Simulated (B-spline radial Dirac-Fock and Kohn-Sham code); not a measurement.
## The N4-O23O23 Auger spectrum of Cm

System: atomic curium in the configuration [Rn] 5f7 7s2 7p1 (not the ground configuration).

Method: Dirac-Fock energy differences between relaxed states, corrected for Breit and QED terms. Computed with a radial B-spline solver. The two-hole levels come from diagonalising the Coulomb interaction among the jj configurations; intensities are independent-particle Coulomb rates. Kinetic energies are from the vacuum level. Correlation and solid-state effects are left out. Open outer shells are spectators and are not coupled to the holes.

```tsv
kinetic energy (eV)	J	leading jj holes (weight)	leading LS term (weight)	intensity (%)
262.1	0	O2O2 (1.00)	³P0 (0.63)	15.9
336.3	2	O2O3 (1.00)	¹D2 (0.69)	63.4
339.3	1	O2O3 (1.00)	³P1 (1.00)	1.2
405.3	0	O3O3 (1.00)	¹S0 (0.63)	1.1
411.1	2	O3O3 (1.00)	³P2 (0.69)	18.4
```

The strongest line, by its leading LS label ¹D2, lies at 336.3 eV. The mean weight of the leading component is 1.00 in jj and 0.73 in LS coupling, so jj labels describe these levels better.
